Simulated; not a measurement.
`B[SiH](F)S` + NH₃ → `N[SiH](F)S` + BH₃  (cleavage of the Si–B bond)

Gas-phase electronic energies from the program, PBE0-D4/def2-TZVP geometries. CBS: MP2 limit from def2 TZ/QZ plus the TZ coupled-cluster correction, frozen cores. This one scheme is used for every species. DFT in def2-TZVPP. B3LYP here is the variant with VWN-RPA as its local correlation; programs differ in this. One conformer a species, not always the lowest. Close contacts that the SMILES don't draw, and that count in the energies: S···B 2.08 Å in `B[SiH](F)S`.

`B[SiH](F)S`:

Cartesian coordinates in Å:
```
B 0.509 -0.609 0.806
Si -0.188 -0.305 -0.967
F -1.741 -0.228 -1.333
S 0.321 1.424 0.399
H 1.691 -0.804 0.826
H -0.186 -0.921 1.724
H 0.557 -0.110 -2.231
H -0.964 1.553 0.775
```

NH₃:

Cartesian coordinates in Å:
```
N 0.246 -0.134 -0.028
H 0.372 0.815 0.299
H -0.257 -0.082 -0.906
H -0.361 -0.599 0.635
```

`N[SiH](F)S`:

Z-matrix (Å, degrees):
```
Si
F 1 1.602
S 1 2.122 2 106.4
N 1 1.688 2 115.9 3 -117.7
H 1 1.477 2 105.1 3 123.0
H 3 1.344 1 93.8 2 29.0
H 4 1.006 1 122.0 2 -87.7
H 4 1.006 1 122.7 2 73.2
```

BH₃:

Cartesian coordinates in Å:
```
B 0.000 0.000 0.000
H 0.733 0.901 -0.272
H -0.117 -0.921 -0.750
H -0.616 0.020 1.022
```

(1) Is it downhill or uphill in electronic energy at CCSD(T)/CBS, and by how much? (Best estimate.)

(2) What do these levels give: r2SCANh-D4, CAM-B3LYP-D4, ωB97M-V, PBE-QIDH, r2SCAN, B3LYP, r2SCAN0, BHLYP, LC-ωPBE, HF/def2-SVP, HF/def2-TZVPP, MP2/CBS(def2)? (Estimate.)

Largest T1 diagnostic among the species: 0.013.

Results:

(1) The program gave: Downhill: ΔE = -20.4 kcal/mol.

(2) The program gave: r2SCANh-D4 -16.5, CAM-B3LYP-D4 -22.5, ωB97M-V -19.7, PBE-QIDH -18.4, r2SCAN -15.5, B3LYP -20.3, r2SCAN0 -17.9, BHLYP -26.0, LC-ωPBE -18.2, HF/def2-SVP -34.4, HF/def2-TZVPP -37.1, MP2/CBS(def2) -20.7 kcal/mol.

From BLYP to BHLYP (50 % exact exchange), in def2-TZVPP and without D4, ΔE moves by −8.8 kcal/mol. Leaving LDA and LC-ωPBE aside and taking each functional with its dispersion term where it has one, the values, not all of them listed here, spread over 16.5 kcal/mol, from BHLYP-D4 to PBE-D4. LDA lies +3.3 kcal/mol from PBE without D4.

Wall-clock times of runs on species here (4 to 8 atoms): CCSD(T)/def2-SVP single point (4 runs), 0.3 to 2.3 s each; PBE-D4/def2-TZVPP single point (4 runs), 0.65 to 2.7 s each; B3LYP-D4/def2-TZVPP single point (4 runs), 0.55 to 4.9 s each; r2SCANh-D4/def2-TZVPP single point (4 runs), 0.75 to 6 s each; PBE0-D4/def2-TZVP relaxation (4 runs), 2 to 36 s each; PBE0-D4/def2-TZVP vibrational analysis (4 runs), 3.5 to 95 s each. They ran on 2 threads of various AMD EPYC and Arm Neoverse processors (where recorded). Some hosts were shared, so the times are rough. The program was a development build.
